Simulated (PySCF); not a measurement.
O2Ti, charge -1, doublet, geometry from GFN2-xTB (such geometries of metal compounds can be far from the true shape) (the multiplicity is a formal guess).

PySCF was given this input:
```python
from pyscf import gto, scf, dft, solvent

mol = gto.Mole()
mol.atom = '''
    Ti    0.170028   -0.138999    0.171159
    O     0.907791    0.388235   -1.209307
    O    -1.375369   -0.005987    0.738619
'''
mol.basis = '6-31g*'
mol.charge = -1
mol.spin = 1
mol.verbose = 4
mol.build()

mf = dft.UKS(mol)
mf.xc = 'm062x'
mf = mf.PCM()
mf.with_solvent.method = 'COSMO'
mf.with_solvent.eps = 7.4257
mf.kernel()
```

Give the number of basis functions at the level M062X/6-31G*, COSMO(tetrahydrofuran) in PySCF.

62

Estimate the total energy that M062X/6-31G*, COSMO(tetrahydrofuran) returns for this input.

-999.866571 Ha

Give the HOMO energy at the level M062X/6-31G*, COSMO(tetrahydrofuran).

-3.90 eV

Predict the nuclear repulsion energy from M062X/6-31G*, COSMO(tetrahydrofuran).

123.9667 Eh

What Mulliken (on the basis functions themselves) charges in atom order does M062X/6-31G*, COSMO(tetrahydrofuran) give?

Ti1 0.60, O2 -0.80, O3 -0.80

These values belong to the state on which the SCF converged, which isn't shown to be the lowest.
